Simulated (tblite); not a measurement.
C6H6F2S.
Atom-mapped SMILES: `[F:1][C:2]1([F:3])[C@@H:4]2[CH2:5][C:6](=[S:7])[C@H:8]1[CH2:9]2` (hydrogens: H10 on C4; H11, H12 on C5; H13 on C8; H14, H15 on C9)

The geometry is computed with GFN2-xTB (gas phase).

(1) List the bond lengths, angles and torsions at this level.

## Answers

(1) 
```csv
bond,length (pm)
F1–C2,135.2
C2–F3,135.2
C2–C4,153.5
C4–C5,153.1
C5–C6,151.0
C6=S7,160.8
C6–C8,149.7
C8–C9,155.2
C2–C8,154.4
C4–C9,154.2
C4–H10,108.4
C5–H11,109.0
C5–H12,109.1
C8–H13,108.3
C9–H14,108.7
C9–H15,108.6
```

A selection of angles:
```csv
angle,degrees
F1–C2–F3,105.3
F1–C2–C4,114.9
F1–C2–C8,114.3
F3–C2–C4,119.1
F3–C2–C8,118.7
C4–C2–C8,84.1
C2–C4–C5,100.6
C2–C4–C9,85.3
C2–C4–H10,121.4
C5–C4–C9,101.7
C5–C4–H10,118.5
C9–C4–H10,122.7
C4–C5–C6,98.4
C4–C5–H11,112.9
C4–C5–H12,113.6
C6–C5–H11,112.0
C6–C5–H12,111.4
H11–C5–H12,108.3
C5–C6–S7,128.9
C5–C6–C8,102.7
S7–C6–C8,128.4
C6–C8–C9,100.5
C6–C8–H13,118.9
C9–C8–H13,123.6
C2–C8–C6,99.7
C2–C8–C9,84.7
C2–C8–H13,122.3
C8–C9–H14,112.7
C8–C9–H15,116.4
C4–C9–C8,83.6
C4–C9–H14,113.7
C4–C9–H15,117.0
H14–C9–H15,111.0
```

Dihedral angles: F1–C2–C4–C5 180° (antiperiplanar); C2–C4–C5–C6 -44° (synclinal); C4–C5–C6–S7 -179° (antiperiplanar); C5–C6–C8–C9 -43° (synclinal); C6–C8–C9–C4 64° (synclinal); F1–C2–C8–C6 180° (antiperiplanar); C2–C4–C9–C8 35° (synclinal).

The 5-membered ring C4–C5–C6–C8–C9 has internal angles of 83.6° to 102.7°; it is puckered, 0.32 Å rms from its mean plane, widest ring torsion 65°. Of the pairs four or more bonds apart, F1···H14 is among the closest relative to their van der Waals radii: 2.45 Å, 92 % of the sum of Bondi's values. The 4-membered ring C2–C4–C9–C8 has internal angles of 83.6° to 85.3°; it is puckered, 0.24 Å rms from its mean plane, widest ring torsion 35°. The 7 C–C bonds span 1.497 Å (C6–C8, drawn single) to 1.552 Å (C8–C9, drawn single), a spread of 0.055 Å. The 5-membered ring C2–C4–C5–C6–C8 has internal angles of 84.1° to 102.7°; it is puckered, 0.32 Å rms from its mean plane, widest ring torsion 66°.

Point group: C1 (no symmetry element, even within 0.4 Å). Its GFN2-xTB frequencies are all real (lowest 86 cm⁻¹).

Wall times with 15 atoms in the input: GFN2-xTB geometry optimisation, 0.26 s; GFN2-xTB harmonic vibrations run, 0.84 s. They ran on one thread of Intel Xeon. This isn't a like-for-like benchmark. The hosts were shared, so the times are rough.
